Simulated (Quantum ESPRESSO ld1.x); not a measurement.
Fm92+, configuration [He] 2s2 2p4.

Method: Dirac Kohn-Sham, PBEsol, spin-unpolarised, spherical densities, point nucleus; open shells are shared between the two j in proportion to 2j + 1; computed with ld1.x of Quantum ESPRESSO 7.5.

Energy parts (eV):
total: -538794
kinetic: 765508
electron-nucleus: -1322817
Hartree: 23161
exchange-correlation: -4646

Orbitals (lengths in bohr, moments of r in powers of bohr; r(max) is where P^2 peaks):
| orbital | occ. | eigenvalue (eV) | r(max) | <r> | <1/r> |
|---|---|---|---|---|---|
| 1s1/2 | 2 | -154090 | 0.0069 | 0.01194 | 145.2 |
| 2s1/2 | 2 | -37980.6 | 0.042 | 0.04837 | 38.24 |
| 2p1/2 | 1.33333 | -37334.1 | 0.030 | 0.03854 | 37.96 |
| 2p3/2 | 2.66667 | -31162.9 | 0.039 | 0.04938 | 25.76 |

The highest occupied level is 2p3/2 at -31163 eV. Summed over all electrons, <r^2> = 0.01652 bohr^2, which gives a Langevin (diamagnetic) susceptibility term of -0.0131 x 10^-6 cm^3/mol. The density falls to 0.001 e/bohr^3 at r = 0.23 bohr. For comparison, the ionisation energy in NIST's Atomic Spectra Database is 31300 eV (theoretical). In exact Kohn-Sham theory the highest level is minus the ionisation energy, but local and semilocal functionals leave it too shallow, through self-interaction and a potential that decays too fast; potentials with the right tail come closer.

Beside tabulated values, note that spin-unpolarised runs miss the spin-polarisation part of the exchange energy of open shells.

The calculation behind this needed 0.57 s on one thread (processor not recorded).
